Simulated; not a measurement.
# Nudged elastic band run: C$_{2}$H$_{5}$NOSSi

input.yaml

```yaml
crystal:
  periodic: [false, false, false]
  atoms:
    - { symbol: O, position_ang: [-0.105543, -1.479697, 1.602263] }
    - { symbol: Si, position_ang: [0.116268, -1.453129, -0.054907] }
    - { symbol: "N", position_ang: [0.565164, 0.078882, -0.798861] }
    - { symbol: C, position_ang: [1.294933, 1.187994, -0.04584] }
    - { symbol: C, position_ang: [0.06767, 1.428202, -0.331105] }
    - { symbol: S, position_ang: [-1.416758, 2.291525, -0.219939] }
    - { symbol: H, position_ang: [-0.919916, -1.072939, 1.929669] }
    - { symbol: H, position_ang: [-1.115779, -1.886778, -0.771456] }
    - { symbol: H, position_ang: [1.240122, -2.381475, -0.306606] }
    - { symbol: H, position_ang: [2.245125, 1.340027, 0.435221] }
    - { symbol: H, position_ang: [-1.906086, 1.890288, -1.417938] }
basis:
  gaussian: { orbitals: "6-31G*" }
hamiltonian:
  xc: b3lyp
neb:
  order_check: false
  images: 5
  f_tol: 0.03
  max_iterations: 60
  final_atoms:
    - { symbol: O, position_ang: [0.6357644, -1.70620423, 1.61198312] }
    - { symbol: Si, position_ang: [0.18982765, -1.73346125, 0.00834454] }
    - { symbol: "N", position_ang: [-0.11738012, -0.16656735, -0.7143902] }
    - { symbol: C, position_ang: [-0.0190006, 0.96519021, -0.13304756] }
    - { symbol: C, position_ang: [-0.29930684, 2.20891786, -0.87431713] }
    - { symbol: S, position_ang: [-0.21236116, 3.69695945, -0.21381635] }
    - { symbol: H, position_ang: [-0.07614745, -1.65221337, 2.26402782] }
    - { symbol: H, position_ang: [-1.06234998, -2.50850189, -0.19218214] }
    - { symbol: H, position_ang: [1.32530397, -2.31827024, -0.73406609] }
    - { symbol: H, position_ang: [0.27323607, 1.10311932, 0.91914679] }
    - { symbol: H, position_ang: [-0.57238595, 2.05393148, -1.92118179] }
  initial_path:
    images:
      - { positions_ang: [[-0.105543, -1.479697, 1.602263], [0.116268, -1.453129, -0.054907], [0.565164, 0.078882, -0.798861], [1.294933, 1.187994, -0.04584], [0.06767, 1.428202, -0.331105], [-1.416758, 2.291525, -0.219939], [-0.919916, -1.072939, 1.929669], [-1.115779, -1.886778, -0.771456], [1.240122, -2.381475, -0.306606], [2.245125, 1.340027, 0.435221], [-1.906086, 1.890288, -1.417938]] }
      - { positions_ang: [[-0.12601905, -1.42266515, 1.56591594], [0.12336381, -1.47027331, -0.07398578], [0.50847682, 0.05328631, -0.79727156], [1.25966713, 1.15486405, -0.15691763], [-0.01195291, 1.35689633, -0.45143499], [-1.39250222, 2.19034512, -0.04855677], [-0.87101817, -0.8836391, 1.83777522], [-1.07197429, -1.96117365, -0.77626969], [1.27834729, -2.36592692, -0.26818945], [2.02660122, 1.33535246, 0.48804025], [-1.65778962, 1.95583386, -1.29860453]] }
      - { positions_ang: [[-0.1464951, -1.3656333, 1.52956887], [0.13045962, -1.48741763, -0.09306456], [0.45178965, 0.02769061, -0.79568213], [1.22440125, 1.1217341, -0.26799527], [-0.09157582, 1.28559066, -0.57176498], [-1.36824645, 2.08916524, 0.12282545], [-0.82212034, -0.6943392, 1.74588144], [-1.02816959, -2.0355693, -0.78108337], [1.31657257, -2.35037884, -0.22977289], [1.80807745, 1.33067792, 0.54085949], [-1.40949323, 2.02137973, -1.17927106]] }
      - { positions_ang: [[-0.16697115, -1.30860144, 1.49322181], [0.13755543, -1.50456194, -0.11214334], [0.39510247, 0.00209492, -0.79409269], [1.18913538, 1.08860415, -0.3790729], [-0.17119873, 1.21428498, -0.69209497], [-1.34399067, 1.98798536, 0.29420768], [-0.77322252, -0.50503931, 1.65398766], [-0.98436488, -2.10996494, -0.78589706], [1.35479786, -2.33483075, -0.19135634], [1.58955367, 1.32600338, 0.59367874], [-1.16119685, 2.08692559, -1.0599376]] }
      - { positions_ang: [[0.10060737, -1.4411357, 1.53280891], [0.1549795, -1.58086171, -0.07198071], [0.22427494, -0.05412584, -0.76752519], [0.78642338, 1.04746617, -0.29706445], [-0.21390143, 1.54582928, -0.75283569], [-0.96678083, 2.55764339, 0.12486633], [-0.54086416, -0.88743066, 1.85733438], [-1.01035991, -2.24281059, -0.58799208], [1.34496656, -2.32931058, -0.37225959], [1.15078114, 1.25170869, 0.70216809], [-0.96492655, 2.07592755, -1.34701899]] }
      - { positions_ang: [[0.36818588, -1.57366997, 1.57239602], [0.17240358, -1.65716148, -0.03181809], [0.05344741, -0.11034659, -0.7409577], [0.38371139, 1.00632819, -0.21505601], [-0.25660414, 1.87737357, -0.81357641], [-0.589571, 3.12730142, -0.04447501], [-0.30850581, -1.26982201, 2.0606811], [-1.03635494, -2.37565624, -0.39008711], [1.33513526, -2.32379041, -0.55316284], [0.7120086, 1.177414, 0.81065744], [-0.76865625, 2.06492952, -1.63410039]] }
      - { positions_ang: [[0.6357644, -1.70620423, 1.61198312], [0.18982765, -1.73346125, 0.00834454], [-0.11738012, -0.16656735, -0.7143902], [-0.0190006, 0.96519021, -0.13304756], [-0.29930684, 2.20891786, -0.87431713], [-0.21236116, 3.69695945, -0.21381635], [-0.07614745, -1.65221337, 2.26402782], [-1.06234998, -2.50850189, -0.19218214], [1.32530397, -2.31827024, -0.73406609], [0.27323607, 1.10311932, 0.91914679], [-0.57238595, 2.05393148, -1.92118179]] }
```

Command:

```bash
$ dft run input.yaml --threads 2 --pin off --max-ram 3072MiB --backend cpu --events-out ev --progress --plain --runs-dir out
```

Output, in part (warnings, iteration lines):

```
NEB end point (image 0): max|allowed force component| = 1.437e-2 eV/Å (the criterion of neb.relax_end_points is 1.000e-2)
NEB end point (image 6): max|allowed force component| = 1.552e-2 eV/Å (the criterion of neb.relax_end_points is 1.000e-2)
NEB iter   1: max|band force component| = 1.008e1 eV/Å  barrier→ = 4.7317 eV  barrier← = 7.6433 eV  Δτ_max = 0.1996 Å  (215 SCF iters)
NEB iter   2: max|band force component| = 5.171e0 eV/Å  barrier→ = 2.8134 eV  barrier← = 5.7250 eV  Δτ_max = 0.1981 Å  (174 SCF iters)
NEB iter   3: max|band force component| = 3.450e0 eV/Å  barrier→ = 2.7068 eV  barrier← = 5.6184 eV  Δτ_max = 0.2000 Å  (177 SCF iters)
NEB iter   4: max|band force component| = 4.304e0 eV/Å  barrier→ = 1.9266 eV  barrier← = 4.8382 eV  Δτ_max = 0.1013 Å  (175 SCF iters)
NEB iter   5: max|band force component| = 2.647e0 eV/Å  barrier→ = 1.0472 eV  barrier← = 3.9588 eV  Δτ_max = 0.1961 Å  (170 SCF iters)
NEB iter   6: max|band force component| = 3.720e0 eV/Å  barrier→ = 0.6595 eV  barrier← = 3.5711 eV  Δτ_max = 0.0985 Å  (168 SCF iters)
NEB iter   7: max|band force component| = 1.624e0 eV/Å  barrier→ = 0.6292 eV  barrier← = 3.5407 eV  Δτ_max = 0.1999 Å  (164 SCF iters)
NEB iter   8: max|band force component| = 1.682e0 eV/Å  barrier→ = 0.5539 eV  barrier← = 3.4655 eV  Δτ_max = 0.1013 Å  (162 SCF iters)
NEB iter   9: max|band force component| = 1.167e0 eV/Å  barrier→ = 0.4736 eV  barrier← = 3.3851 eV  Δτ_max = 0.1001 Å  (161 SCF iters)
NEB iter  10: max|band force component| = 7.762e-1 eV/Å  barrier→ = 0.4118 eV  barrier← = 3.3234 eV  Δτ_max = 0.1995 Å  (162 SCF iters)
NEB iter  11: max|band force component| = 8.377e-1 eV/Å  barrier→ = 0.3294 eV  barrier← = 3.2410 eV  Δτ_max = 0.2000 Å  (166 SCF iters)
NEB iter  12: max|band force component| = 8.273e-1 eV/Å  barrier→ = 0.2728 eV  barrier← = 3.1843 eV  Δτ_max = 0.2000 Å  (163 SCF iters)
NEB iter  13: max|band force component| = 2.459e0 eV/Å  barrier→ = 0.2825 eV  barrier← = 3.1941 eV  Δτ_max = 0.1000 Å  (168 SCF iters)
NEB iter  14: max|band force component| = 9.248e-1 eV/Å  barrier→ = 0.2770 eV  barrier← = 3.1886 eV  Δτ_max = 0.2000 Å  (165 SCF iters)
NEB iter  15: max|band force component| = 7.947e-1 eV/Å  barrier→ = 0.2153 eV  barrier← = 3.1269 eV  Δτ_max = 0.1995 Å  (168 SCF iters)
NEB iter  16: max|band force component| = 1.259e0 eV/Å  barrier→ = 0.1789 eV  barrier← = 3.0904 eV  Δτ_max = 0.1019 Å  (168 SCF iters)
NEB iter  17: max|band force component| = 1.038e0 eV/Å  barrier→ = 0.1735 eV  barrier← = 3.0850 eV  Δτ_max = 0.1010 Å  (163 SCF iters)
NEB iter  18: max|band force component| = 7.367e-1 eV/Å  barrier→ = 0.1718 eV  barrier← = 3.0833 eV  Δτ_max = 0.1010 Å  (166 SCF iters)
NEB iter  19: max|band force component| = 7.573e-1 eV/Å  barrier→ = 0.1730 eV  barrier← = 3.0846 eV  Δτ_max = 0.1009 Å  (163 SCF iters)
NEB iter  20: max|band force component| = 8.707e-1 eV/Å  barrier→ = 0.1740 eV  barrier← = 3.0856 eV  Δτ_max = 0.0506 Å  (165 SCF iters)
NEB iter  21: max|band force component| = 5.871e-1 eV/Å  barrier→ = 0.1704 eV  barrier← = 3.0820 eV  Δτ_max = 0.0502 Å  (166 SCF iters)
NEB iter  22: max|band force component| = 4.290e-1 eV/Å  barrier→ = 0.1733 eV  barrier← = 3.0849 eV  CI = image 2  Δτ_max = 0.0502 Å  (166 SCF iters)
NEB iter  23: max|band force component| = 6.756e-1 eV/Å  barrier→ = 0.1950 eV  barrier← = 3.1065 eV  CI = image 2  Δτ_max = 0.0250 Å  (168 SCF iters)
NEB iter  24: max|band force component| = 5.267e-1 eV/Å  barrier→ = 0.1848 eV  barrier← = 3.0964 eV  CI = image 2  Δτ_max = 0.0251 Å  (166 SCF iters)
NEB iter  25: max|band force component| = 3.713e-1 eV/Å  barrier→ = 0.1730 eV  barrier← = 3.0845 eV  CI = image 2  Δτ_max = 0.0498 Å  (161 SCF iters)
NEB iter  26: max|band force component| = 3.062e-1 eV/Å  barrier→ = 0.1597 eV  barrier← = 3.0712 eV  CI = image 2  Δτ_max = 0.0998 Å  (166 SCF iters)
NEB iter  27: max|band force component| = 3.227e-1 eV/Å  barrier→ = 0.1478 eV  barrier← = 3.0594 eV  CI = image 2  Δτ_max = 0.0992 Å  (164 SCF iters)
NEB iter  28: max|band force component| = 4.092e-1 eV/Å  barrier→ = 0.1480 eV  barrier← = 3.0596 eV  CI = image 2  Δτ_max = 0.1008 Å  (162 SCF iters)
NEB iter  29: max|band force component| = 4.768e-1 eV/Å  barrier→ = 0.1521 eV  barrier← = 3.0636 eV  CI = image 2  Δτ_max = 0.0502 Å  (165 SCF iters)
NEB iter  30: max|band force component| = 4.351e-1 eV/Å  barrier→ = 0.1534 eV  barrier← = 3.0650 eV  CI = image 2  Δτ_max = 0.0505 Å  (162 SCF iters)
NEB iter  31: max|band force component| = 4.853e-1 eV/Å  barrier→ = 0.1540 eV  barrier← = 3.0656 eV  CI = image 2  Δτ_max = 0.0500 Å  (167 SCF iters)
NEB iter  32: max|band force component| = 4.235e-1 eV/Å  barrier→ = 0.1528 eV  barrier← = 3.0643 eV  CI = image 2  Δτ_max = 0.1000 Å  (167 SCF iters)
NEB iter  33: max|band force component| = 2.923e-1 eV/Å  barrier→ = 0.1508 eV  barrier← = 3.0624 eV  CI = image 2  Δτ_max = 0.0999 Å  (165 SCF iters)
NEB iter  34: max|band force component| = 2.184e-1 eV/Å  barrier→ = 0.1487 eV  barrier← = 3.0602 eV  CI = image 2  Δτ_max = 0.1000 Å  (170 SCF iters)
NEB iter  35: max|band force component| = 2.473e-1 eV/Å  barrier→ = 0.1459 eV  barrier← = 3.0575 eV  CI = image 2  Δτ_max = 0.0501 Å  (167 SCF iters)
NEB iter  36: max|band force component| = 2.614e-1 eV/Å  barrier→ = 0.1439 eV  barrier← = 3.0555 eV  CI = image 2  Δτ_max = 0.0251 Å  (168 SCF iters)
NEB iter  37: max|band force component| = 2.236e-1 eV/Å  barrier→ = 0.1433 eV  barrier← = 3.0549 eV  CI = image 2  Δτ_max = 0.0251 Å  (168 SCF iters)
NEB iter  38: max|band force component| = 2.325e-1 eV/Å  barrier→ = 0.1432 eV  barrier← = 3.0548 eV  CI = image 2  Δτ_max = 0.0125 Å  (164 SCF iters)
NEB iter  39: max|band force component| = 1.857e-1 eV/Å  barrier→ = 0.1433 eV  barrier← = 3.0549 eV  CI = image 2  Δτ_max = 0.0251 Å  (162 SCF iters)
NEB iter  40: max|band force component| = 1.481e-1 eV/Å  barrier→ = 0.1450 eV  barrier← = 3.0566 eV  CI = image 2  Δτ_max = 0.0250 Å  (168 SCF iters)
NEB iter  41: max|band force component| = 1.479e-1 eV/Å  barrier→ = 0.1436 eV  barrier← = 3.0552 eV  CI = image 2  Δτ_max = 0.0251 Å  (162 SCF iters)
NEB iter  42: max|band force component| = 1.394e-1 eV/Å  barrier→ = 0.1434 eV  barrier← = 3.0550 eV  CI = image 2  Δτ_max = 0.0502 Å  (161 SCF iters)
NEB iter  43: max|band force component| = 1.458e-1 eV/Å  barrier→ = 0.1427 eV  barrier← = 3.0543 eV  CI = image 2  Δτ_max = 0.0500 Å  (157 SCF iters)
NEB iter  44: max|band force component| = 1.769e-1 eV/Å  barrier→ = 0.1415 eV  barrier← = 3.0531 eV  CI = image 2  Δτ_max = 0.0250 Å  (157 SCF iters)
NEB iter  45: max|band force component| = 1.968e-1 eV/Å  barrier→ = 0.1406 eV  barrier← = 3.0522 eV  CI = image 2  Δτ_max = 0.0125 Å  (161 SCF iters)
NEB iter  46: max|band force component| = 1.212e-1 eV/Å  barrier→ = 0.1400 eV  barrier← = 3.0516 eV  CI = image 2  Δτ_max = 0.0250 Å  (146 SCF iters)
NEB iter  47: max|band force component| = 1.046e-1 eV/Å  barrier→ = 0.1388 eV  barrier← = 3.0503 eV  CI = image 2  Δτ_max = 0.0501 Å  (160 SCF iters)
NEB iter  48: max|band force component| = 1.086e-1 eV/Å  barrier→ = 0.1356 eV  barrier← = 3.0472 eV  CI = image 2  Δτ_max = 0.0500 Å  (169 SCF iters)
NEB iter  49: max|band force component| = 1.274e-1 eV/Å  barrier→ = 0.1319 eV  barrier← = 3.0435 eV  CI = image 2  Δτ_max = 0.0250 Å  (168 SCF iters)
NEB iter  50: max|band force component| = 1.089e-1 eV/Å  barrier→ = 0.1299 eV  barrier← = 3.0415 eV  CI = image 2  Δτ_max = 0.0251 Å  (162 SCF iters)
NEB iter  51: max|band force component| = 1.185e-1 eV/Å  barrier→ = 0.1278 eV  barrier← = 3.0394 eV  CI = image 2  Δτ_max = 0.0125 Å  (160 SCF iters)
NEB iter  52: max|band force component| = 1.201e-1 eV/Å  barrier→ = 0.1267 eV  barrier← = 3.0382 eV  CI = image 2  Δτ_max = 0.0125 Å  (151 SCF iters)
NEB iter  53: max|band force component| = 1.339e-1 eV/Å  barrier→ = 0.1255 eV  barrier← = 3.0370 eV  CI = image 2  Δτ_max = 0.0250 Å  (150 SCF iters)
NEB iter  54: max|band force component| = 1.518e-1 eV/Å  barrier→ = 0.1231 eV  barrier← = 3.0347 eV  CI = image 2  Δτ_max = 0.0250 Å  (160 SCF iters)
NEB iter  55: max|band force component| = 1.556e-1 eV/Å  barrier→ = 0.1208 eV  barrier← = 3.0323 eV  CI = image 2  Δτ_max = 0.0500 Å  (161 SCF iters)
NEB iter  56: max|band force component| = 1.722e-1 eV/Å  barrier→ = 0.1160 eV  barrier← = 3.0276 eV  CI = image 2  Δτ_max = 0.0999 Å  (171 SCF iters)
NEB iter  57: max|band force component| = 2.270e-1 eV/Å  barrier→ = 0.1082 eV  barrier← = 3.0198 eV  CI = image 2  Δτ_max = 0.0999 Å  (166 SCF iters)
NEB iter  58: max|band force component| = 2.186e-1 eV/Å  barrier→ = 0.1003 eV  barrier← = 3.0118 eV  CI = image 2  Δτ_max = 0.1000 Å  (162 SCF iters)
NEB iter  59: max|band force component| = 1.900e-1 eV/Å  barrier→ = 0.0937 eV  barrier← = 3.0052 eV  CI = image 2  Δτ_max = 0.1022 Å  (164 SCF iters)
NEB iter  60: max|band force component| = 6.789e-1 eV/Å  barrier→ = 0.0886 eV  barrier← = 3.0001 eV  CI = image 2  Δτ_max = 0.0506 Å  (160 SCF iters)
Error: NEB band did not converge after 60 iterations: max|band force component| = 6.79e-1 eV/Å (threshold 3.0e-2); raise `neb.max_iterations` in a new run, which can start from the last band evaluated (`neb.initial_path`, with `crystal.atoms` and `neb.final_atoms` set to its first and last images), …
```

The run ended unconverged. The band didn't meet its force threshold, so its energies are provisional: the largest band force was still 0.68 eV/Å, and over the last iterations the top moved between 0.09 and 0.10 eV. Neighbouring images lie up to 3.0 Å apart, so the band is torn or far too coarse. Inner images lie below an end point, which means an intermediate or an end that isn't the lowest structure nearby. The orbitals stay closed-shell, which can raise the energy where a bond breaks towards radicals; this wasn't checked here.

Final band (atoms are numbered from 1 in the order of the input):

```
image  path coordinate (Å)  energy (eV)  N3–C5 (Å)  S6–H11 (Å)  C5–H11 (Å)
    0                 0.00        0.000       1.51        1.35        2.30
    1                 2.37       -0.706       2.48        1.39        2.44
    2                 4.73        0.089       1.66        1.37        2.34
    3                 7.75       -2.720       2.50        2.35        1.09
    4                10.77       -2.611       2.42        2.38        1.09
    5                13.77       -2.567       2.43        2.37        1.10
    6                16.78       -2.912       2.39        2.40        1.09
```

Time of the run: 11 min on 2 threads of AMD EPYC 9R14 (Zen 4), on a shared host, peak memory 0.31 GiB.
